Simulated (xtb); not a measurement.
C₁₆H₄₀N₄Ti, SMILES CC[N](CC)[Ti]([N](CC)CC)([N](CC)CC)[N](CC)CC, multiplicity 1. All values are semi-empirical tight-binding results from xtb (GFN2-xTB unless named), good for trends rather than for accurate numbers. Coordinates come from a GFN2-xTB optimisation. The spin state was assumed, not searched. The values are those of a single conformer.

Optimised geometry:

Bonded distances (Å): Ti1–N4 1.873, Ti1–N19 1.923, Ti1–N34 1.897, Ti1–C35 2.751, Ti1–N49 1.904, C2–C3 1.536, C2–H7 1.089, C2–H8 1.092, C2–H9 1.089, C3–N4 1.450, C3–H10 1.103, C3–H11 1.101, N4–C5 1.445, C5–C6 1.542, C5–H12 1.110, C5–H13 1.099, C6–H14 1.088, C6–H15 1.085, C6–H16 1.089, C17–C18 1.528, C17–H22 1.090, C17–H23 1.092, C17–H24 1.089, C18–N19 1.448, C18–H25 1.108, C18–H26 1.112, N19–C20 1.447, C20–C21 1.540, C20–H27 1.105, C20–H28 1.098, C21–H29 1.090, C21–H30 1.094, C21–H31 1.089, C32–C33 1.524, C32–H37 1.089, C32–H38 1.090, C32–H39 1.089, C33–N34 1.445, C33–H40 1.113, C33–H41 1.106, N34–C35 1.446, C35–C36 1.544, C35–H42 1.112, C35–H43 1.099, C36–H44 1.088, C36–H45 1.087, C36–H46 1.088, C47–C48 1.526, C47–H52 1.088, C47–H53 1.094, C47–H54 1.090, C48–N49 1.448, C48–H55 1.113, C48–H56 1.106, N49–C50 1.449, C50–C51 1.541, C50–H57 1.109, C50–H58 1.096, C51–H59 1.088, C51–H60 1.089, C51–H61 1.088. Angles (°): N4–Ti1–N19 108.5, N4–Ti1–N34 112.2, N4–Ti1–C35 140.5, N4–Ti1–N49 106.1, N19–Ti1–N34 110.6, N19–Ti1–C35 88.7, N19–Ti1–N49 116.0, N34–Ti1–C35 29.6, N34–Ti1–N49 103.4, C35–Ti1–N49 96.9, C3–C2–H7 110.6, C3–C2–H8 108.6, C3–C2–H9 110.5, H7–C2–H8 109.3, H7–C2–H9 108.6, H8–C2–H9 109.4, C2–C3–N4 112.8, C2–C3–H10 107.8, C2–C3–H11 108.8, N4–C3–H10 110.4, N4–C3–H11 110.3, H10–C3–H11 106.5, Ti1–N4–C3 125.9, Ti1–N4–C5 120.8, C3–N4–C5 113.2, N4–C5–C6 115.2, N4–C5–H12 110.6, N4–C5–H13 108.0, C6–C5–H12 106.5, C6–C5–H13 108.6, H12–C5–H13 107.8, C5–C6–H14 110.9, C5–C6–H15 110.8, C5–C6–H16 109.5, H14–C6–H15 108.6, H14–C6–H16 108.1, H15–C6–H16 108.9, C18–C17–H22 110.1, C18–C17–H23 109.4, C18–C17–H24 110.0, H22–C17–H23 109.6, H22–C17–H24 108.3, H23–C17–H24 109.3, C17–C18–N19 112.9, C17–C18–H25 107.7, C17–C18–H26 108.8, N19–C18–H25 109.4, N19–C18–H26 111.9, H25–C18–H26 105.8, Ti1–N19–C18 120.8, Ti1–N19–C20 121.6, C18–N19–C20 110.9, N19–C20–C21 113.9, N19–C20–H27 110.1, N19–C20–H28 109.6, C21–C20–H27 108.0, C21–C20–H28 108.4, H27–C20–H28 106.5, C20–C21–H29 110.5, C20–C21–H30 108.7, C20–C21–H31 110.4, H29–C21–H30 109.6, H29–C21–H31 108.2, H30–C21–H31 109.5, C33–C32–H37 109.6, C33–C32–H38 110.4, C33–C32–H39 109.9, H37–C32–H38 109.1, H37–C32–H39 108.8, H38–C32–H39 109.0, C32–C33–N34 113.1, C32–C33–H40 108.9, C32–C33–H41 107.4, N34–C33–H40 110.4, N34–C33–H41 110.3, H40–C33–H41 106.3, Ti1–N34–C33 136.0, Ti1–N34–C35 110.1, C33–N34–C35 111.0, Ti1–C35–N34 40.4, Ti1–C35–C36 137.6, Ti1–C35–H42 115.2, Ti1–C35–H43 68.2, N34–C35–C36 115.8, N34–C35–H42 110.6, N34–C35–H43 107.5, C36–C35–H42 106.0, C36–C35–H43 107.9, H42–C35–H43 108.8, C35–C36–H44 111.1, C35–C36–H45 111.0, C35–C36–H46 109.3, H44–C36–H45 108.8, H44–C36–H46 108.0, H45–C36–H46 108.6, C48–C47–H52 110.3, C48–C47–H53 108.8, C48–C47–H54 110.2, H52–C47–H53 109.8, H52–C47–H54 107.8, H53–C47–H54 109.9, C47–C48–N49 113.5, C47–C48–H55 108.8, C47–C48–H56 108.2, N49–C48–H55 109.9, N49–C48–H56 110.3, H55–C48–H56 105.9, Ti1–N49–C48 126.6, Ti1–N49–C50 118.9, C48–N49–C50 109.4, N49–C50–C51 113.3, N49–C50–H57 110.4, N49–C50–H58 109.0, C51–C50–H57 107.8, C51–C50–H58 108.7, H57–C50–H58 107.5, C50–C51–H59 110.8, C50–C51–H60 110.0, C50–C51–H61 110.3, H59–C51–H60 108.5, H59–C51–H61 108.2, H60–C51–H61 108.9.

For metal compounds this method's bond lengths and energies can be far off.

```
Item                                            Value
-------------------------------------  --------------
orbital gap                                   2.08 eV
zero-point energy                      338.7 kcal/mol
G − E(el) at 298.15 K (modified RRHO)  302.2 kcal/mol
```

Computed atomic charges and the Wiberg bond orders between heavy atoms:
charges (e) Ti1 0.58, C2 -0.12, C3 0.03, N4 -0.33, C5 0.03, C6 -0.11, H7 0.04, H8 0.07, H9 0.03, H10 0.03, H11 0.02, H12 0.01, H13 0.05, H14 0.04, H15 0.05, H16 0.03, C17 -0.12, C18 0.04, N19 -0.36, C20 0.03, C21 -0.12, H22 0.04, H23 0.09, H24 0.05, H25 0.01, H26 0.01, H27 0.01, H28 0.03, H29 0.03, H30 0.08, H31 0.03, C32 -0.11, C33 0.04, N34 -0.36, C35 0.03, C36 -0.11, H37 0.05, H38 0.06, H39 0.04, H40 0.00, H41 0.01, H42 0.01, H43 0.06, H44 0.03, H45 0.04, H46 0.03, C47 -0.12, C48 0.04, N49 -0.35, C50 0.03, C51 -0.11, H52 0.05, H53 0.09, H54 0.04, H55 0.01, H56 0.01, H57 0.00, H58 0.06, H59 0.03, H60 0.04, H61 0.03. Bond orders C2–C3 0.99, Ti1–N4 0.95, C3–N4 1.01, N4–C5 1.02, C5–C6 0.99, C17–C18 1.00, Ti1–N19 0.87, C18–N19 1.02, N19–C20 1.02, C20–C21 0.98, C32–C33 1.00, Ti1–N34 0.89, C33–N34 1.02, N34–C35 1.02, C35–C36 0.99, C47–C48 1.00, Ti1–N49 0.90, C48–N49 1.01, N49–C50 1.02, C50–C51 0.99.
